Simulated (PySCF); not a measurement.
Someone meant to run PySCF with HF/def2-SVP on O4Ru, singlet, at a GFN2-xTB geometry (such geometries of metal compounds can be far from the true shape) (core potentials on Ru).

Here is a job for PySCF.
```python
from pyscf import gto, scf

mol = gto.M(
    atom='''
Ru
O  1 1.603821
O  1 1.603821 2 1.910633
O  1 1.603821 3 109.471221 2 120.000000
O  1 1.603821 3 109.471220 2 -120.000000
''',
    basis='def2-svp',
    ecp={'Ru': 'def2-svp'},
    verbose=3,
)

mf = scf.RHF(mol)
mf.kernel()
```

What the program printed (banner, timings and long lists left out):

```
WARN: 1 small eigenvectors of overlap matrix removed because of linear dependency between AOs.

converged SCF energy = 92.8752845641731
```

What went wrong, and how is it mended?

The angle in row 3 of the Z-matrix is in radians. The run ends without an error, but with the wrong result: 92.87528 Eh against -392.92252 Eh for the correct input (485.80 Eh). Signs: nuclear repulsion 866.71 Eh in place of 246.52 Eh. Mend: give it in degrees.
```diff
 O  1 1.603821
-O  1 1.603821 2 1.910633
+O  1 1.603821 2 109.471221
 O  1 1.603821 3 109.471221 2 120.000000
```
